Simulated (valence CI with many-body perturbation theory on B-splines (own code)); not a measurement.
Results of a calculation; reference values are marked as such.
**Hyperfine factors and g values of Fl⁴⁹⁺**

Level of theory: valence CI with perturbative core correlation (CI+MBPT): five valence electrons over a frozen Dirac-Fock core [Kr] 4d10 4f14, radial functions for each j: 9 s, 9 p, 8 d, 6 f, 3 g, 1 h, with the one-electron correlation potential Σ1 (screened to all orders), the two-electron term Σ2, the three-electron term Σ3, Breit, model QED; selected single and double excitations, second order for the rest (own B-spline code, finite nucleus).

No measured spectrum was set against this ion. As an estimate, large intervals hold to a few tenths of a per cent, small ones and those within an open d or f shell to about a per cent. The list stops below the first excitations out of the core. The start configuration was taken from a lighter ion of the sequence.

A/g_I is the dipole constant over the nuclear g factor μ/I (μ in nuclear magnetons, uniformly magnetised nucleus), B/Q the quadrupole constant per barn. Both hold the static response of the core; the bare values leave it out. Large factors of s and p1/2 electrons are usually good to 5 to 10 %; those of open d and f shells near neutrality can be off by tens of per cent, and small factors of p3/2, d and f electrons come from cancelling terms and can be off by a factor of two or in sign, in half-filled shells by more. B is blank for J = 1/2, where it vanishes, and for nearly pure S terms. Energies count from the lowest level.

Levels are named by their leading jj configuration (3d3/2^4 stands for four electrons in 3d with j = 3/2), which in mixed levels can hold well under half, so a name can repeat and another be missing.

```
                     Level  E (cm⁻¹)      g  A/g_I (MHz)  A/g_I bare  B/Q (MHz/b)  B/Q bare
(5s^2 5p1/2^2 5p3/2) J=3/2         0  1.337        83600       77700       218000    209000
(5s^2 5p1/2^2 5d3/2) J=3/2   1424600  0.790        47000       44000        41900     38200
(5s^2 5p1/2^2 5d5/2) J=5/2   1878700  1.198        14600       13800        27900     24100
(5s^2 5p1/2 5p3/2^2) J=3/2   2405400  1.463      -531000     -517000        12700     12200
(5s^2 5p1/2 5p3/2^2) J=5/2   2440700  1.194       699000      674000          615       655
(5s^2 5p1/2 5p3/2^2) J=1/2   2492200  0.657      3160000     3060000
```

Cost: the calculation behind this took 2.3 min of wall time on one thread of Intel Xeon Platinum 8259CL (Skylake/Cascade Lake). The host was shared, so the time is rough.
